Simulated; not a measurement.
Species: Br III. Configuration: [Ar] 3d10 4s2 4p3.

Calculated with a radial shooting solver on a logarithmic mesh with Libxc functionals: scalar-relativistic Kohn-Sham, Wu-Cohen GGA, spin-polarised, spherical densities, finite nucleus; open shells are filled with parallel spins first; Fermi nuclear charge, rms radius 4.1629 fm.

Energy parts (eV):
total: -70876.253
kinetic: 72410.100
electron-nucleus: -170155.640
Hartree: 29344.061
exchange-correlation: -2474.774

Orbitals (lengths in bohr, moments of r in powers of bohr; r(max) is where P^2 peaks; r(90%) holds 90 % of the orbital's charge):
orbital  occ.  eigenvalue (eV)     <r^2>   r(max)  r(90%)       <r^4>
1s up       1        -13339.52  0.002462  0.02792  0.0765  0.00001562
1s down     1        -13339.28  0.002462  0.02792  0.0765  0.00001562
2s up       1        -1756.719   0.04239   0.1592   0.293    0.003106
2s down     1        -1756.592   0.04239   0.1592   0.293    0.003105
2p up       3        -1552.887   0.03350   0.1274   0.270    0.002250
2p down     3        -1552.677   0.03351   0.1274   0.270    0.002250
3s up       1        -261.8227    0.3503   0.4840   0.822      0.1952
3s down     1        -261.5037    0.3498   0.4841   0.821      0.1942
3p up       3        -197.4423    0.3732   0.4809   0.862      0.2365
3p down     3        -197.0803    0.3722   0.4810   0.861      0.2343
3d up       5         -90.8071    0.4328   0.4305   0.974      0.4079
3d down     5         -90.3401    0.4269   0.4303   0.967      0.3919
4s up       1         -43.0873     2.860    1.393    2.33       12.53
4s down     1         -39.9404     2.850    1.378    2.33       12.64
4p up       3         -29.4445     3.861    1.581    2.73       23.65
4p down     0         -26.2331     3.968    1.571    2.79       25.67

The highest occupied level is 4p up at -29.444 eV. The spin density at the nucleus is -1.508 e/bohr^3 (1s -0.389, 2s 0.122, 3s -0.019, 4s -1.222).

Run on one thread of a shared host, so times are rough (Arm Neoverse V2): 0.16 s of CPU time, 0.16 s wall, 15 iterations on 2198 mesh points.
